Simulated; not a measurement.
Consider the ligand exchange at the Al–N bond: `C[O][Al]([NH2])[O]C` + H–F → `C[O][Al]([F])[O]C` + NH₃.

Computed with an electronic-structure code on PBE0-D4/def2-TZVP structures; ΔE is electronic, products minus reactants. CCSD(T)/CBS adds triple-zeta CCSD(T) − MP2 to the extrapolated MP2 energy (def2 sets, frozen cores). This one scheme is used for every species. DFT in def2-TZVPP. B3LYP here is the variant with VWN-RPA as its local correlation; programs differ in this. HSE06 is defined as in plane-wave codes. Each species was taken in one conformer, which may not be the lowest.

Task: Is it downhill or uphill in electronic energy at CCSD(T)/CBS, and by how much? (Best estimate.)

Result: the program gave: Downhill: ΔE = -21.9 kcal/mol.

Task: What do these levels give: LDA (SPW92), B3LYP-D4, BHLYP-D4, ωB97X-V, ωB97M-V, revPBE, r2SCAN, B3LYP, HSE06, BHLYP, CAM-B3LYP, CCSD/def2-SVP? (Estimate.)

Result: The calculation gave: LDA (SPW92) -19.8, B3LYP-D4 -22.3, BHLYP-D4 -22.6, ωB97X-V -22.3, ωB97M-V -22.0, revPBE -22.5, r2SCAN -22.8, B3LYP -23.4, HSE06 -21.6, BHLYP -23.5, CAM-B3LYP -23.1, CCSD/def2-SVP -23.7 kcal/mol.

Largest T1 diagnostic among the species: 0.012.

At CCSD(T), def2-SVP lies −1.7 kcal/mol from the extrapolated value and def2-TZVPP −0.1 kcal/mol. Leaving LDA and LC-ωPBE aside and taking each functional with its dispersion term where it has one, the values, not all of them listed here, spread over 2.6 kcal/mol, from B97M-V to revPBE-D4. LDA lies +2.1 kcal/mol from PBE without D4. The D4 term adds +1.1 kcal/mol with B3LYP and +0.6 kcal/mol with PBE0; it sums over pairs of atoms, weighted by their polarisabilities, and B3LYP, whose exchange is more repulsive, gets the larger term.

Wall times of runs on species here (2 to 14 atoms): revPBE-D4/def2-TZVPP single point (4 runs), 0.15 to 3.3 s each; B3LYP-D4/def2-TZVPP single point (4 runs), 0.25 to 8 s each; wB97X-V/def2-TZVPP single point (4 runs), 0.4 to 12 s each; CCSD(T)/def2-TZVPP single point (4 runs), 0.25 s to 23 min each. They ran on 2 to 4 threads of various AMD EPYC and Arm Neoverse processors (where recorded). Some hosts were shared, and the program was a development build.
